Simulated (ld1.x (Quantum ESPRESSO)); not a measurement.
# Debugging a pseudopotential input (astatine (At), ld1.x (Quantum ESPRESSO) 7.5)

Command:

```bash
ld1.x < At.in > At.out
```

Input:

```
&input
   title='At', zed=85., rel=3, dft='PBESOL', iswitch=3,
   config='[Xe] 4f14 5d10 6s2 6p4.5 6d-2',
   nld=3, rlderiv=2.20, eminld=-4.0, emaxld=5.0, deld=0.02
 /
 &inputp
   pseudotype=3, tm=.true., lloc=-2, rcloc=1.20,
   nlcc=.false.,
   file_pseudopw='At.UPF', file_wfcaegen='ae.wfc', file_wfcncgen='nc.wfc', file_beta='beta', file_chi='chi', file_wfcusgen='us.wfc'
 /
6
6S  1  0   2.00   0.00  1.60  1.80  0.0
6S  1  0   0.00  -1.25  1.60  1.80  0.0
6P  2  1   4.50   0.00  1.55  2.00  0.0
6P  2  1   0.00   3.55  1.55  2.00  0.0
6D  3  2  -2.00   0.15  1.30  1.50  0.0
6D  3  2  -2.00   0.90  1.30  1.50  0.0
 &test
   configts(1)='6s2 6p4.5'
 /
```

This is an input that runs to its end, with one change: rel changed from 1 to 3. The unchanged file is no sound one. Note: ghost states, extra bound levels that the all-electron valence spectrum of the same l lacks: s at -100.7 eV, d at -37.1 eV. A true bound ghost makes a file unfit for plane-wave use.

Task: How does the run end?

Result: The program refuses the input: "ld1_readin: wrong rel".

```
Program LD1 v.7.5

 %%%%%%%%%%%%%%%%%%%%%%%%%%%%%%%%%%%%%%%%%%%%%%%%%%%%%%%%%%%%%%%%%%%%%%%%%%%%%%
     Error in routine ld1_readin (1):
     wrong rel
 %%%%%%%%%%%%%%%%%%%%%%%%%%%%%%%%%%%%%%%%%%%%%%%%%%%%%%%%%%%%%%%%%%%%%%%%%%%%%%

     stopping ...
```
